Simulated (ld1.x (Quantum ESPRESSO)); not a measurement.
**Configuration tests for plutonium (Pu) (RRKJ)**

```
Element                 : plutonium
Generator               : ld1.x (Quantum ESPRESSO) 7.5
Type                    : norm-conserving RRKJ (Kleinman–Bylander form)
Functional              : PBE
Relativity              : fully relativistic
Frozen core             : [Xe] 4f14 5d10
Valence charge          : 16
Reference configuration : 5f6 6s2 6p6 6d0 7s2 7p0
Partial waves           : 6p (bound): rc 2.85 bohr; 6d (bound, empty): rc 3.05 bohr; 5f (bound): rc 1.35 bohr; 6s (bound): rc 1.85 bohr
Local potential         : the s channel
Core correction         : a·sin(br)/r model core inside 1.40 bohr
```

Open shells are filled in proportion to 2j + 1 (rel_dist='average').

Occupied shells without a wave of their own: 7s. They enter only through the test configuration that unscreens the potential, and ld1.x also counts them in the model core charge.

Energies are relative to the spin-unpolarised reference configuration 5f6 6s2 6p6 6d0 7s2 7p0; without spin polarisation the order of configurations can differ from experiment. Not all tests gave a result: 1 of 7 tests not solved or not reliable. Left out of the table: 5f6 6s2 6p6 6d0 7s1 7p0 (solver errors, printed error -12.7 eV).

ld1.x takes every shell without a wave as core, so the model core holds the 7s electrons as well and exchange and correlation see them twice. This cancels in the reference configuration, but the file is broken for other ones, and its errors say nothing about a proper core correction.

```json
{"valence configuration": "5f6 6s2 6p6 6d0 7s0 7p0", "charge": "+2", "ΔE all-electron (eV)": "18.079", "error AE − PS (meV)": "-1306"}
{"valence configuration": "5f5 6s2 6p6 6d0 7s0 7p0", "charge": "+3", "ΔE all-electron (eV)": "39.507", "error AE − PS (meV)": "-1896"}
{"valence configuration": "5f5 6s2 6p6 6d1 7s1 7p0", "charge": "+1", "ΔE all-electron (eV)": "8.573", "error AE − PS (meV)": "-467"}
{"valence configuration": "5f6 6s1 6p6 6d0 7s2 7p0", "charge": "+1", "ΔE all-electron (eV)": "53.863", "error AE − PS (meV)": "+19"}
{"valence configuration": "5f6 6s2 6p6 6d0 7s1 7p1", "charge": "0", "ΔE all-electron (eV)": "2.955", "error AE − PS (meV)": "-263"}
{"valence configuration": "5f6 6s2 6p6 6d1 7s0 7p0", "charge": "+1", "ΔE all-electron (eV)": "8.535", "error AE − PS (meV)": "-788"}
```

These tests converged, but a pseudo level misses the all-electron one widely, so the file describes the atom poorly there or has found another state: 5f6 6s2 6p6 6d0 7s0 7p0: empty 7s by 7.5 eV; 5f6 6s2 6p6 6d1 7s0 7p0: empty 7s by 5.3 eV.

An occupied level of the Bessel-basis test differs from the generator's by 0.86 Ry, so cutoffs and ghosts were not judged.

Run time: the calculation behind this needed 4 s on one thread (processor not recorded).
